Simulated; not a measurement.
Problem. Coulomb parameter of the 5d shell of the tungsten ion W3+ in the model configuration [Xe] 4f14 5d2 6s1, as a second difference U = [E(n + 0.25) + E(n - 0.25) - 2 E(n)] / (0.25)^2 with all orbitals relaxed. "Bare": the charge of the atom changes with n. "Screened": the 6s shell takes up the change at fixed total charge, which measures U(5d,5d) + U(6s,6s) - 2 U(5d,6s). Method: Dirac Kohn-Sham, PBEsol, spin-unpolarised, spherical densities, finite nucleus; open shells are shared between the two j in proportion to 2j + 1; Fermi nuclear charge, rms radius 5.3658 fm; computed with a radial shooting solver on a logarithmic mesh with Libxc functionals. Estimate both.

Solution. U(bare) = 12.130 eV, U(screened by 6s) = 0.925 eV.

Timing: 5 timed runs behind this took 0.18 to 0.19 s of wall time each (median 0.18 s), on one thread (processor not recorded).
